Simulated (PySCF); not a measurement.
Several orderings of computed values.

Species are written as SMILES; each is one conformer at its optimised geometry, gas phase, non-relativistic unless stated. Electronic properties by PySCF.

The conformers computed, where there is a choice (atom-mapped SMILES and torsion angles):
- `[CH2:1]=[CH:2][O:3][B:4]([OH:5])[F:6]`: C1–C2–O3–B4 -3°, C2–O3–B4–O5 0°, H–O5–B4–O3 180°
- `[CH3:1][CH:2]([CH3:3])[O:4][CH:5]1[CH2:6][SiH2:7][CH2:8]1`: C1–C2–O4–C5 -73°, C2–O4–C5–C6 -150°
- `[O+:1]#[C:2][CH2:3][c:4]1[cH:5][cH:6][n:7][cH:8][cH:9]1`: C2–C3–C4–C5 90°
- `[F:1]/[CH:2]=[CH:3]/[c:4]1[n:5][o:6][cH:7][c:8]1[O:9][GeH3:10]`: C2–C3–C4–N5 180°, C7–C8–O9–Ge10 3°
- `[SiH3:1][CH2:2][CH2:3][Cl:4]`: Si1–C2–C3–Cl4 180°
- `[CH3:1][CH2:2][S:3](=[O:4])(=[O:5])[O:6][CH3:7]`: C1–C2–S3–O4 178°, C2–S3–O6–C7 89°

Question: Rank by HOMO energy, highest first (PBE0/def2-SVPD at PBE0-D3(BJ)/def2-SVP geometries).
A. `[H][Ga]([H])([H])<-[O]1CCCC1`
B. `CC(C)OC1C[SiH2]C1`
C. `C#[C][Ga]([C]#C)[C]#C`
D. `C=COB(O)F`

Answer: B (-7.20 eV), D (-7.30 eV), A (-7.44 eV), C (-8.19 eV).

Question: Rank by HOMO–LUMO gap, lowest first (PBE0/def2-SVPD at PBE0-D3(BJ)/def2-SVP geometries).
A. `F/C=C/c1nocc1[O][GeH3]`
B. `[H][Ga]([H])([H])<-[O]1CCCC1`
C. `C#[C][Ga]([C]#C)[C]#C`
D. `C1[SiH2]CC1OC(C)C`
E. `[O+]#CCc1ccncc1`
F. `C=COB(O)F`

Answer: E (3.65 eV), C (5.91 eV), A (6.02 eV), F (7.29 eV), B (7.53 eV), D (7.67 eV).

Question: Rank by smallest rotational constant, lowest first (PBE0-D3(BJ)/def2-SVP).
A. `C1(C[SiH2]C1)OC(C)C`
B. `F/C=C/c1nocc1[O][GeH3]`
C. `CCS(=O)(=O)OC`
D. `[SiH3]CCCl`
E. `C#[C][Ga]([C]#C)[C]#C`
F. `C=COB(O)F`

Answer: B (0.384 GHz), A (0.744 GHz), E (0.946 GHz), D (1.392 GHz), C (1.673 GHz), F (1.917 GHz).

Question: Rank by dipole moment, lowest first (PBE0/def2-SVPD at PBE0-D3(BJ)/def2-SVP geometries).
A. `C#[C][Ga]([C]#C)[C]#C`
B. `c1onc(/C=C/F)c1[O][GeH3]`
C. `C=COB(O)F`
D. `CC(C)OC1C[SiH2]C1`

Answer: A (0.03 D), D (1.06 D), C (1.36 D), B (5.18 D).

Question: Rank by electronic spatial extent ⟨r²⟩ about the centre of nuclear charge, highest first (PBE0/def2-SVPD at PBE0-D3(BJ)/def2-SVP geometries).
A. `C#[C][Ga]([C]#C)[C]#C`
B. `F/C=C/c1nocc1[O][GeH3]`
C. `CC(C)OC1C[SiH2]C1`
D. `[O+]#CCc1ccncc1`

Answer: B (2481 bohr²), C (1609 bohr²), D (1180 bohr²), A (1149 bohr²).

Q: By how much do the two ends of that ranking differ?

A: By 1332 bohr², between `F/C=C/c1nocc1[O][GeH3]` and `C#[C][Ga]([C]#C)[C]#C`.

Question: Rank by lowest singlet excitation, highest first (TDDFT PBE0/def2-SVPD at PBE0-D3(BJ)/def2-SVP geometries).
A. `C#[C][Ga]([C]#C)[C]#C`
B. `F/C=C/C1=NOC=C1[O][GeH3]`
C. `[O+]#CCC1=CC=NC=C1`
D. `C=COB(O)F`

Answer: D (6.32 eV), B (5.13 eV), A (4.53 eV), C (2.79 eV).

Wall-clock times with 10 to 22 atoms in the input: PBE0-D3(BJ)/def2-SVP geometry optimisation (6 runs), 12 s to 5.3 min each; TDDFT PBE0/def2-SVPD (6 runs), 32 s to 14 min each. They ran on one thread of various Arm Neoverse and Intel Xeon processors (where recorded). The times give a sense of scale, and aren't a controlled comparison. Some hosts were shared with other jobs, which can slow a run.
